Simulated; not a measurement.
Coulomb parameter of the 4f shell of the ytterbium ion Yb+ in the model configuration [Xe] 4f12 5d2 6s1, as a second difference U = [E(n + 0.5) + E(n - 0.5) - 2 E(n)] / (0.5)^2 with all orbitals relaxed. "Bare": the charge of the atom changes with n. "Screened": the 5d shell takes up the change at fixed total charge, which measures U(4f,4f) + U(5d,5d) - 2 U(4f,5d). All-electron calculation, Dirac Kohn-Sham, LDA (Slater exchange, Perdew-Wang correlation), spin-unpolarised, spherical densities, point nucleus; open shells are shared between the two j in proportion to 2j + 1. Program: a radial shooting solver on a logarithmic mesh with Libxc functionals. Estimate both.

Answer. U(bare) = 17.330 eV, U(screened by 5d) = 6.216 eV, against the Slater integral F0(4f,4f) = 35.649 eV with frozen orbitals.

Timing: 5 timed runs behind this took 0.2 to 0.22 s of wall time each (median 0.21 s), on one thread (processor not recorded).
